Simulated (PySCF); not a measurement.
Zn(H)(OSiH3) (H4OSiZn), SMILES [SiH3][O][ZnH]. Heavy atoms are numbered as in [ZnH:1][O:3][SiH3:4]. Hydrogens are named by the atom that carries them.

The structure is a stationary point at B3LYP-D3(BJ)/def2-SVP.

These are PySCF with M06-2X/def2-TZVPD values and carry that method's errors.

Mulliken values depend strongly on the basis, most of all with diffuse functions as here. ESP charges are fitted to the potential on shells at 1.4 to 2.0 van der Waals radii. Atomic charges (e), one atom of each kind:

```json
[
 {"atom": "Zn1 (ZnH)", "Mulliken": "0.49", "IAO": "___", "meta-Löwdin": "1.15", "ESP fit": "0.77"},
 {"atom": "H on Zn1", "Mulliken": "-0.04", "IAO": "___", "meta-Löwdin": "-0.37", "ESP fit": "-0.30"},
 {"atom": "O3", "Mulliken": "-0.42", "IAO": "___", "meta-Löwdin": "-1.13", "ESP fit": "-0.53"},
 {"atom": "Si4 (SiH3)", "Mulliken": "0.16", "IAO": "0.92", "meta-Löwdin": "0.78", "ESP fit": "0.26"},
 {"atom": "H on Si4", "Mulliken": "-0.07", "IAO": "-0.18", "meta-Löwdin": "-0.14", "ESP fit": "-0.07"}
]
```

Q: Fill in the missing entries. (The exact figures need the calculation; the answer reports its results.)

A: 
- Zn1 (ZnH), IAO: 1.24
- H on Zn1, IAO: -0.43
- O3, IAO: -1.19
